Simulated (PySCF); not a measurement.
Ge₃H₁₀OSi.
Geometry (PBE0-D3(BJ)/def2-SVP, Å), atoms numbered from 1 in this order:
```xyz
15
Ge3H10OSi angstrom
Ge    -2.2922    0.9542   -0.2544
O     -1.5238   -0.5844   -0.7203
Si    -0.6145   -1.7415    0.0503
Ge     1.2989   -0.6942    1.0199
Ge     2.0792    0.9433   -0.5873
H     -3.7482    0.6543    0.1403
H     -2.2129    1.8634   -1.4874
H     -1.5110    1.5461    0.9357
H     -1.4230   -2.4673    1.0828
H     -0.1607   -2.7270   -0.9750
H      2.4188   -1.7159    1.3059
H      0.9646    0.0277    2.3421
H      3.3334    1.6875   -0.0908
H      2.4084    0.2550   -1.9251
H      0.9696    1.9831   -0.8441
```

Level: PBE0/pcSseg-1 in PySCF, non-relativistic, on one gas-phase PBE0-D3(BJ)/def2-SVP geometry that isn't relaxed in the solvent. The solvent is an IEF-PCM continuum (Bondi radii, 1.10 Å for H, scaled by 1.2). Only the electrostatic response of the medium enters. Spin–orbit coupling is left out although an atom past zinc is present.

```json
{"run": "gas", "E − E(gas) (kcal/mol)": "0.00", "HOMO (eV)": "-7.57", "HOMO–LUMO gap (eV)": "6.99", "dipole (D)": "1.16"}
{"run": "P", "E − E(gas) (kcal/mol)": "-1.02", "HOMO (eV)": "-7.49", "HOMO–LUMO gap (eV)": "7.02", "dipole (D)": "1.39"}
{"run": "Q", "E − E(gas) (kcal/mol)": "-1.39", "HOMO (eV)": "-7.48", "HOMO–LUMO gap (eV)": "7.03", "dipole (D)": "1.49"}
```

**Question.** The runs were made in acetone and chloroform. Which run belongs to which solvent?

**Answer.** P = chloroform, Q = acetone. The dielectric constants are 4.711 (chloroform), 20.49 (acetone), and the energy falls further as ε rises. In this model the ground state sees the solvent through ε alone.

**Question.** How constant is the ratio of the lowering to (ε − 1)/(2ε + 1)?

**Answer.** 
| solvent | (ε − 1)/(2ε + 1) | E − E(gas) (kcal/mol) | ratio (kcal/mol) | polarisation term (kcal/mol) |
| --- | --- | --- | --- | --- |
| chloroform | 0.356 | -1.02 | -2.9 | -1.10 |
| acetone | 0.464 | -1.39 | -3.0 | -1.55 |

The ratio changes by +5.0 % in size from chloroform to acetone. The polarisation term is half the interaction of the solute with the induced surface charges.

Hardware: an Arm Neoverse V1 with one thread, no GPU, on a shared host. Cost: 43 s, 1.2 GiB resident at most. This is the whole shielding run at PBE0/pcSseg-1 in acetone, SCF included.
